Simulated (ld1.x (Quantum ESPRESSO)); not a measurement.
**Pu TM: all-electron and pseudo phase curves**

```
Element                 : plutonium (Pu)
Generator               : ld1.x (Quantum ESPRESSO) 7.5
Type                    : norm-conserving Troullier–Martins (Kleinman–Bylander form)
Functional              : PBEsol
Relativity              : fully relativistic
Frozen core             : [Rn]
Valence charge          : 8
Reference configuration : 5f6 6d0 7s1.5 7p0.5
Partial waves           : 7s (bound): rc 2.55 bohr; 7p (bound): rc 4.20 bohr; 5f (bound): rc 1.50 bohr; 6d (bound, empty): rc 4.10 bohr
Local potential         : the d channel
Core correction         : a·sin(br)/r model core, default radius (core density twice the valence density)
```

Open shells are filled in proportion to 2j + 1 (rel_dist='average').

The phase is arctan(r·u′/u) with u = r·R(r), unwrapped; energies in Ry, scanned from -2 to 5 Ry. A pole is an energy at which the radial function vanishes at the test radius. The pseudo phase is shifted by a multiple of π to meet the all-electron one at the reference energy, and phase errors are pseudo minus all-electron; the curves can meet again beyond the range given. Levels narrower than the energy grid can be missing from the lists of poles. Where the grid stepped over a known ghost or core level, its pole and its step of π were put in at the level’s energy.

| channel | radius (bohr) | reference energy (Ry) | poles, all-electron | poles, pseudo | unbroken range about the reference energy with phases within 0.05 rad | phase error 1 Ry above the reference energy (rad) |
| --- | --- | --- | --- | --- | --- | --- |
| s | 4.54 | -0.32 | 0.13, 2.98 | -0.47, 0.16, 3.43 | -0.4 to 0.7 | +0.041 |
| p1/2 | 4.54 | -0.13 | 0.63, 3.65 | 0.46, 1.02, 3.91 | below 0.4 | -3.005 |
| p3/2 | 4.54 | -0.09 | -1.52, 0.97, 4.21 | 0.10, 1.11, 3.79 | -1.4 to 0.0 | -3.106 |
| d3/2 | 4.54 | -0.16 | 0.01, 2.11 | 0.06, 2.18 | not even at the reference energy | +0.317 |
| d5/2 | 4.54 | -0.13 | 0.08, 2.21 | 0.06, 2.18 | not even at the reference energy | -0.079 |
| f5/2 | 4.54 | -0.24 | -0.22, 1.54, 4.18 | -0.22, 1.58, 4.54 | below 0.6 | +0.058 |
| f7/2 | 4.54 | -0.16 | -0.15, 1.57, 4.22 | -0.15, 1.61, 4.57 | below 0.6 | +0.042 |

Note: ghost state, extra bound levels that the all-electron valence spectrum of the same l lacks: s at -6.3 eV. A true bound ghost makes a file unfit for plane-wave use.

Phases in the s channel:

```tsv
E (Ry)	all-electron	pseudo
-2.00	1.393	4.534
-1.76	1.377	4.518
-1.52	1.354	4.495
-1.28	1.322	4.462
-1.04	1.269	4.407
-0.80	1.161	4.292
-0.56	0.798	3.876
-0.32	-0.861	-0.861
-0.08	-1.436	-1.425
0.16	-1.586	-1.571
0.40	-1.672	-1.650
0.64	-1.753	-1.716
0.88	-1.867	-1.794
1.12	-2.120	-1.918
1.36	-3.064	-2.212
1.60	-4.160	-3.216
1.84	-4.448	-4.158
2.08	-4.560	-4.429
2.32	-4.621	-4.541
2.56	-4.662	-4.603
2.80	-4.692	-4.643
3.04	-4.718	-4.673
3.28	-4.742	-4.698
3.52	-4.766	-4.720
3.76	-4.793	-4.742
4.00	-4.828	-4.764
4.24	-4.877	-4.791
4.48	-4.965	-4.829
4.72	-5.184	-4.892
4.96	-6.159	-5.050
```

The phases are scanned on a grid, which can step over a narrow ghost, so a range of agreement may be shorter than given.

Run time: the calculation behind this took 5.6 s (wall time) on one thread (processor not recorded).
